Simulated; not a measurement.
**Reading a saddle point**

A first-order saddle point of AlH3Cl2O, closed shell, PBE0-D4/def2-TZVP, with one imaginary mode of 1245i cm⁻¹:

Al1  (-0.385, -0.512, -0.109)
H2  (0.318, -0.205, 1.456)
Cl3  (0.040, -2.426, -0.805)
Cl4  (-2.323, 0.261, -0.244)
H5  (0.791, 0.477, 0.785)
O6  (0.893, 0.752, -0.416)
H7  (0.665, 1.653, -0.667)
(Å)

Computed with an electronic-structure code (basis: def2-TZVPP and def2-QZVPP); correlated methods freeze the cores. Extrapolation: Hartree–Fock as exp(−7.88 √X), correlation as X^−2.97.

Problem. Which contacts change along the imaginary mode, and what lies on either side? (Judge from chemistry; the calculation decides.)

Solution. The calculation gives: The step is AlHCl₂ ([Cl][AlH][Cl]) + H₂O → AlHCl₂O ([OH][Al]([Cl])[Cl]) + H₂, with the molecules in contact on both sides. Shortening one way: Al1–O6, H2–H5; lengthening the same way: Al1–H2, H5–O6.
| pair | one side (Å) | saddle (Å) | other side (Å) |
| --- | --- | --- | --- |
| Al1–O6 | 1.97 | 1.82 | 1.68 |
| H2–H5 | 2.77 | 1.07 | 0.76 |
| Al1–H2 | 1.58 | 1.74 | 2.30 |
| H5–O6 | 0.96 | 1.24 | 2.62 |

Problem. Which side is lower, and how far does the saddle lie above each? (To be estimated.)

Solution. The calculation gives: The side with Al1–O6, H2–H5 short is lower by 4.16 kcal/mol; the saddle lies 25.17 kcal/mol above it and 21.02 kcal/mol above the other (CCSD(T) at an estimated basis limit (MP2 extrapolated from triple and quadruple zeta, plus CCSD(T) − MP2 in triple zeta); electronic energies).

No T1 diagnostic of these runs exceeds 0.011.

The step is the kind of ligand exchange by which a precursor binds to a hydroxyl group, or is hydrolysed, in atomic layer deposition of oxides.

Labels in which every atom is bracketed show which atoms are joined, not bond orders.

For scale, one of the runs: CCSD(T)/def2-TZVPP, 199 basis functions, launched by `dft run in.yaml --threads 4 --pin off --events-out ev --progress --plain --max-ram 9574MiB`. The run took 29 s on 4 CPU threads of an Arm Neoverse V2 (shared host), with 2.2 GiB of host memory at its peak.
